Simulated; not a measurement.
AlCl2(NCS) (AlCSNCl₂), relaxed as a singlet with RKS PBE-D4/def2-SVP, starting from the GFN2-xTB geometry. Force threshold 0.02 eV/Å.

Start:

Cartesian coordinates in Å:
```
Al 0.605 1.082 0.258
Cl 0.879 1.473 2.216
Cl 1.149 2.185 -1.339
N -0.243 -0.457 -0.115
C -0.822 -1.480 -0.355
S -1.568 -2.802 -0.665
```

| step | energy (eV) | largest force component (eV/Å) | SCF passes |
| --- | --- | --- | --- |
| 1 | -44972.9572 | 1.707 | 16 |
| 2 | -44973.1189 | 0.599 | 20 |
| 3 | -44973.1290 | 0.175 | 20 |
| 4 | -44973.1299 | 0.047 | 21 |
| 5 | -44973.1299 | 0.055 | 14 |
| 6 | -44973.1299 | 0.001 | 14 |

Force components are those of the run's own axes.

End:

```csv
atom,x (Å),y (Å),z (Å)
Al1,0.576,1.035,0.248
Cl2,0.934,1.565,2.237
Cl3,1.200,2.269,-1.319
N4,-0.268,-0.481,-0.116
C5,-0.845,-1.519,-0.364
S6,-1.598,-2.870,-0.687
```

By distances, no bond broke or formed. The bond that changes most is Al1–Cl2, from 2.02 to 2.09 Å (atoms count from 1).

No frequencies were taken in this run, so the end may be a saddle point.

Hardware: 2 threads of AMD EPYC 7R13 on a shared host. Wall time 6.5 s.
